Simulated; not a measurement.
`[CH3][Al]([CH3])[CH2]F` + `N[SiH2]F` → `[CH3][AlH][CH3]` + `FCN[SiH2]F`  (redistribution)

Gas-phase electronic energies from the program, PBE0-D4/def2-TZVP geometries. CCSD(T)/CBS adds triple-zeta CCSD(T) − MP2 to the extrapolated MP2 energy (def2 sets, frozen cores). DFT in def2-TZVPP. B3LYP here is the variant with VWN-RPA as its local correlation; programs differ in this. Each species was taken in one conformer, which may not be the lowest.

`[CH3][Al]([CH3])[CH2]F`:

Cartesian coordinates in Å:
```
C 1.750 0.588 0.677
Al 0.033 -0.012 -0.024
C -0.112 -1.212 -1.562
C -1.654 0.592 0.837
F -1.412 1.433 1.934
H 2.318 1.136 -0.083
H 1.633 1.241 1.545
H 2.375 -0.261 0.974
H -1.141 -1.377 -1.889
H 0.453 -0.828 -2.418
H 0.319 -2.192 -1.328
H -2.261 -0.250 1.197
H -2.302 1.142 0.140
```

`N[SiH2]F`:

```xyz
7

N    -1.023    0.196    0.116
Si    0.629   -0.177    0.034
F     1.368    0.346   -1.292
H    -1.350    1.116    0.361
H    -1.712   -0.319   -0.406
H     0.774   -1.649    0.022
H     1.313    0.487    1.165
```

`[CH3][AlH][CH3]`:

```xyz
10

C    -1.039    1.248    0.589
Al    0.298    0.380   -0.542
C     0.827   -1.477   -0.244
H    -1.967    0.667    0.619
H    -1.286    2.262    0.269
H    -0.684    1.304    1.625
H     0.993    1.190   -1.727
H     0.262   -1.967    0.552
H     0.708   -2.071   -1.157
H     1.889   -1.536    0.017
```

`FCN[SiH2]F`:

```xyz
10

F    -1.775   -0.088    1.304
C    -1.376   -0.026   -0.028
N    -0.119    0.594   -0.185
Si    1.387   -0.207   -0.068
F     1.909   -0.421    1.427
H    -2.158    0.524   -0.556
H    -1.331   -1.056   -0.391
H    -0.146    1.600   -0.103
H     2.399    0.634   -0.743
H     1.210   -1.552   -0.657
```

Q: Is it downhill or uphill in electronic energy at CCSD(T)/CBS, and by how much? (Best estimate.)

A: Computed: Uphill: ΔE = +19.9 kJ/mol.

Q: What do these levels give: PBE0-D4, B3LYP-D4, ωB97X-V, r2SCAN, PBE0, HF/def2-TZVPP, MP2/def2-TZVPP, CCSD/def2-TZVPP, MP2/def2-QZVPP, HF/CBS(def2), MP2/CBS(def2), CCSD/CBS(def2)? (An estimate is asked.)

A: Computed: PBE0-D4 15.7, B3LYP-D4 17.4, ωB97X-V 13.6, r2SCAN 18.1, PBE0 16.4, HF/def2-TZVPP 7.6, MP2/def2-TZVPP 15.4, CCSD/def2-TZVPP 14.4, MP2/def2-QZVPP 18.8, HF/CBS(def2) 8.2, MP2/CBS(def2) 20.9, CCSD/CBS(def2) 20.0 kJ/mol.

Largest T1 diagnostic among the species: 0.011.

In def2-TZVPP, CCSD(T) changes the Hartree–Fock value by +6.8 kJ/mol (the triples alone add −0.1 kJ/mol) and MP2 changes it by +7.8 kJ/mol.

Wall-clock times of runs on species here (7 to 13 atoms): PBE0-D4/def2-TZVPP single point (4 runs), 1.8 to 2.6 s each; B3LYP-D4/def2-TZVPP single point (4 runs), 2.4 to 4.2 s each; wB97X-V/def2-TZVPP single point (4 runs), 4.6 to 7.5 s each; PBE0-D4/def2-TZVP relaxation (4 runs), 12 to 22 s each; CCSD(T)/def2-TZVPP single point (4 runs), 21 s to 3 min each; PBE0-D4/def2-TZVP vibrational analysis (3 runs), 43 s to 2.6 min each. They ran on 2 to 4 threads of AMD EPYC 7B13 or Arm Neoverse V2 (where recorded). Some hosts were shared, so the times are rough. The program was a development build.
